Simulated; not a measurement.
The same path of C₂H₆Cl₂Ga (11 atoms, charge 0, multiplicity 2) was run 3 times with different band settings. Lost on the way: Ga1–H2, Ga1–Cl11. Made: H2–Cl11.

Method: UKS PBE/def2-SVP.

Relaxed end points:

```xyz
11
Properties=species:S:1:pos:R:3
Ga 0.207 0.146 0.449
H 0.374 1.701 0.277
Cl 1.537 -1.218 -0.627
C -1.721 -0.158 -0.822
H -1.826 -1.230 -0.579
H -2.341 0.515 -0.202
C -1.442 0.227 -2.234
H -2.373 0.077 -2.837
H -1.167 1.295 -2.341
H -0.654 -0.401 -2.693
Cl -0.515 -0.675 2.340
```

```xyz
11
Properties=species:S:1:pos:R:3
Ga 0.206 0.626 -0.136
H 0.314 0.374 2.350
Cl 1.886 -0.446 -1.101
C -1.632 0.280 -0.971
H -2.000 -0.576 -0.365
H -2.265 1.158 -0.730
C -1.563 -0.030 -2.462
H -2.567 -0.303 -2.854
H -1.211 0.840 -3.054
H -0.879 -0.874 -2.680
Cl -0.210 -0.771 2.734
```

Common settings: climbing image yes; spring 5.0 eV/Å²; optimiser quadratic models (default); force threshold 0.03 eV/Å; iteration limit 60; end points relaxed.

| run | movable images | start path |
| --- | --- | --- |
| 1 | 7 | through a guess of the saddle point |
| 2 | 7 | straight line |
| 3 | 3 | through a guess of the saddle point |

Question: What does each run give, and how far can it be trusted?

Answer: Run 1: converged after 12 iterations, highest image 0.772 eV above the first end. A vibrational analysis at the climbing image gives one clearly imaginary mode, 352i cm⁻¹: a first-order saddle point.
Run 2: converged after 10 iterations, highest image 0.773 eV above the first end. Another band between the same ends (7 images) ends at a top of the same energy, where a vibrational analysis finds 1 clearly imaginary mode.
Run 3: converged after 14 iterations, highest image 0.773 eV above the first end. Another band between the same ends (7 images) ends at a top of the same energy, where a vibrational analysis finds 1 clearly imaginary mode. So few images can step over the top or miss a turn of the path.

Wall-clock times: PBE/def2-SVP relaxation (2 runs, 11 atoms), 24 to 68 s each; PBE/def2-SVP vibrational analysis, 73 s; PBE/def2-SVP path search (3 runs, 11 atoms), 1.7 to 3.3 min each. They ran on 4 threads of Arm Neoverse V2. Launch command: `dft run input.yaml --threads 4 --pin off --max-ram 5120MiB --backend cpu --events-out ev --progress --plain --runs-dir out`. Each time covers all that its run computed. The hosts were shared with other jobs. The program was a development build.
